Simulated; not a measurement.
Reactions of C₄H₇N, SMILES `CC(C)C#N`.

Program: an electronic-structure code. Geometries: PBE0-D4/def2-TZVP. ΔE: electronic, gas phase. CBS: MP2 limit from def2 TZ/QZ plus the TZ coupled-cluster correction, frozen cores. This one scheme is used for every species. DFT in def2-TZVPP. B3LYP here is the variant with VWN-RPA as its local correlation; programs differ in this. Scalar relativity is left out up to krypton. Each species was taken in one conformer, which may not be the lowest.

```json
{"reaction": "`CC(C)C#N` + `CC(=O)O` → `CC(=O)OC(C)C` + `C#N`", "CCSD(T)/CBS(def2) (kcal/mol)": "12.9"}
{"reaction": "`CC(C)C#N` + `[OH][Al]([F])[Cl]` → `CC(C)[O][Al]([F])[Cl]` + `C#N`", "CCSD(T)/CBS(def2) (kcal/mol)": "16.6"}
{"reaction": "`CC(C)C#N` + `ClCCCCl` → `CC(Cl)CCCl` + `CCC#N`", "CCSD(T)/CBS(def2) (kcal/mol)": "?"}
{"reaction": "`CC(C)C#N` + `CO[SiH](F)OC` → `CO[Si](F)(C#N)OC` + `CCC`", "CCSD(T)/CBS(def2) (kcal/mol)": "-10.6"}
{"reaction": "`CC(C)C#N` + `F[C]1(S)[NH][AlH]1` → `CS[C]1(F)[NH][AlH]1` + `CCC#N`", "CCSD(T)/CBS(def2) (kcal/mol)": "?"}
{"reaction": "`CC(C)C#N` + `N[SiH](N)Cl` → `N#C[Si](N)(N)Cl` + `CCC`", "CCSD(T)/CBS(def2) (kcal/mol)": "-11.6"}
{"reaction": "`CC(C)C#N` + `CC` → `CCC(C)C#N` + CH₄", "CCSD(T)/CBS(def2) (kcal/mol)": "?"}
{"reaction": "`CC(C)C#N` + `C[S][Zn][SH]` → `C[S][Zn][S]C` + `CCC#N`", "CCSD(T)/CBS(def2) (kcal/mol)": "7.5"}
{"reaction": "`CC(C)C#N` + `Cc1ncc[nH]1` → `CCc1ncc[nH]1` + `CCC#N`", "CCSD(T)/CBS(def2) (kcal/mol)": "1.2"}
```

**Question.** Fill in the missing values. (An estimate is asked.)

**Answer.** The calculation gave: `CC(C)C#N` + `ClCCCCl` → `CC(Cl)CCCl` + `CCC#N`: -2.1 kcal/mol; `CC(C)C#N` + `F[C]1(S)[NH][AlH]1` → `CS[C]1(F)[NH][AlH]1` + `CCC#N`: +1.5 kcal/mol; `CC(C)C#N` + `CC` → `CCC(C)C#N` + CH₄: -2.8 kcal/mol.

Largest T1 diagnostic: 0.015, for `F[C]1(S)[NH][AlH]1`.

Wall times of runs on species here (3 to 17 atoms): PBE0-D4/def2-TZVPP single point (23 runs), 0.25 to 24 s each on 2 to 4 threads, plus one NVIDIA H100 GPU for 8 of the runs; PBE0-D4/def2-TZVP vibrational analysis (19 runs), 1.7 s to 5.2 min each on 2 to 4 threads, plus one NVIDIA H100 GPU for 4 of the runs. They ran on various AMD EPYC, Arm Neoverse and Intel Xeon processors (where recorded). Some hosts and some GPUs were shared, so the times are rough. The program was a development build.
